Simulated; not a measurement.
# Molecular dynamics of CH4ClF2NSn

The input (input.yaml):

```yaml
crystal:
  periodic: [false, false, false]
  atoms:
    - { symbol: F, position_ang: [0.564445, -1.814401, -0.954366] }
    - { symbol: C, position_ang: [0.387039, -1.410142, 0.36748] }
    - { symbol: F, position_ang: [1.613587, -0.918561, 0.763572] }
    - { symbol: "N", position_ang: [-0.553476, -0.392525, 0.535765] }
    - { symbol: Sn, position_ang: [-0.011438, 1.460856, -0.255602] }
    - { symbol: Cl, position_ang: [-2.029451, 2.123707, -1.32059] }
    - { symbol: H, position_ang: [0.157314, -2.332653, 0.950016] }
    - { symbol: H, position_ang: [-1.513998, -0.682708, 0.31955] }
    - { symbol: H, position_ang: [0.246369, 2.554419, 1.044883] }
    - { symbol: H, position_ang: [1.222608, 1.360809, -1.44771] }
basis:
  gaussian: { orbitals: def2-SVP }
hamiltonian:
  xc: pbe
  dispersion: d4
md:
  timestep: 0.5
  n_steps: 150
  ensemble: nve
  temperature: 1000.0
  initial_velocities: maxwell_boltzmann
  seed: 557738
```

Launched with:

```bash
$ dft run input.yaml --threads 2 --pin off --max-ram 3072MiB --backend cpu --events-out ev --progress --plain --runs-dir out
```

It starts from a relaxed structure.

Output, in part (step lines, the closing report, with atoms numbered from 0):

```
md step     0: t =     0.00 fs  T =  1000.0 K  F+E_penalty+E_count = -26357.63487608 eV  E_kin = 1.034080 eV  conserved = -26356.60079608 eV  (29 SCF iters)
[... lines left out ...]
Total energy: -26357.23375636 eV, -968.6104749716 hartree
Atom 0 at     1.005720    -2.085948    -0.714090 Å, force     0.336165     0.192828    -1.038230 eV/Å
Atom 1 at     0.463903    -1.488452     0.369399 Å, force    -0.530993     0.302303     2.026186 eV/Å
Atom 2 at     1.473165    -0.776902     1.021148 Å, force     0.251695    -0.435385    -0.272627 eV/Å
Atom 3 at    -0.556117    -0.531049     0.199961 Å, force    -0.864792    -0.871384    -0.728797 eV/Å
Atom 4 at    -0.042919     1.390958    -0.366951 Å, force    -1.213398    -0.387597    -1.002385 eV/Å
Atom 5 at    -2.118943     2.533019    -1.057089 Å, force     0.971335    -0.643921     0.306849 eV/Å
Atom 6 at     0.148179    -2.361046     1.026031 Å, force     0.076917     0.555971    -0.129476 eV/Å
Atom 7 at    -1.361101    -0.921235    -0.319878 Å, force     0.125278     0.111696     0.262120 eV/Å
Atom 8 at     0.602139     2.154464     0.894830 Å, force     0.463478     0.987179     1.442269 eV/Å
Atom 9 at     1.028303     1.170529    -1.627799 Å, force     0.384315     0.188309    -0.865909 eV/Å
Dipole moment:     0.061323    -0.130301     0.034715 e Å
```

The steps, from the saved trajectory:

| time (fs) | T (K) | potential energy less start (eV) | conserved less start (meV/atom) |
| --- | --- | --- | --- |
| 0.0 | 1000 | 0.000 | 0.00 |
| 2.5 | 788 | 0.221 | 0.15 |
| 5.0 | 618 | 0.397 | 0.19 |
| 7.5 | 630 | 0.383 | 0.09 |
| 10.0 | 520 | 0.498 | 0.15 |
| 12.5 | 417 | 0.604 | 0.19 |
| 15.0 | 452 | 0.568 | 0.16 |
| 17.5 | 542 | 0.475 | 0.09 |
| 20.0 | 478 | 0.541 | 0.14 |
| 22.5 | 490 | 0.530 | 0.22 |
| 25.0 | 729 | 0.281 | 0.03 |
| 27.5 | 680 | 0.332 | 0.11 |
| 30.0 | 517 | 0.501 | 0.21 |
| 32.5 | 561 | 0.456 | 0.19 |
| 35.0 | 775 | 0.234 | 0.09 |
| 37.5 | 794 | 0.213 | 0.03 |
| 40.0 | 555 | 0.463 | 0.24 |
| 42.5 | 590 | 0.425 | 0.11 |
| 45.0 | 633 | 0.381 | 0.11 |
| 47.5 | 568 | 0.448 | 0.15 |
| 50.0 | 540 | 0.477 | 0.18 |
| 52.5 | 620 | 0.394 | 0.11 |
| 55.0 | 586 | 0.429 | 0.07 |
| 57.5 | 375 | 0.649 | 0.22 |
| 60.0 | 448 | 0.573 | 0.15 |
| 62.5 | 625 | 0.389 | 0.04 |
| 65.0 | 516 | 0.502 | 0.13 |
| 67.5 | 377 | 0.646 | 0.22 |
| 70.0 | 480 | 0.540 | 0.17 |
| 72.5 | 665 | 0.347 | 0.06 |
| 75.0 | 613 | 0.401 | 0.12 |

The run went to its last step. The conserved energy stayed within 0.26 meV per atom of its start (net change 0.12 meV per atom), so the integration is sound. The temperature averaged 0.55 of the 1000 K drawn at the start: a run that starts near a minimum puts about half its kinetic energy into the potential. A run of 0.075 ps of so small a system gives no equilibrium averages.

The same pairs are bonded in the first frame and the last. Pairs count as bonded within 1.25 times the sum of covalent radii (0.12 Å more for H–H).

Last frame:

```xyz
10
Properties=species:S:1:pos:R:3
F 1.006 -2.086 -0.714
C 0.464 -1.488 0.369
F 1.473 -0.777 1.021
N -0.556 -0.531 0.200
Sn -0.043 1.391 -0.367
Cl -2.119 2.533 -1.057
H 0.148 -2.361 1.026
H -1.361 -0.921 -0.320
H 0.602 2.155 0.895
H 1.028 1.171 -1.628
```

The run took 10 min on 2 threads of Arm Neoverse N1, with other jobs on the host, peak memory 0.17 GiB.
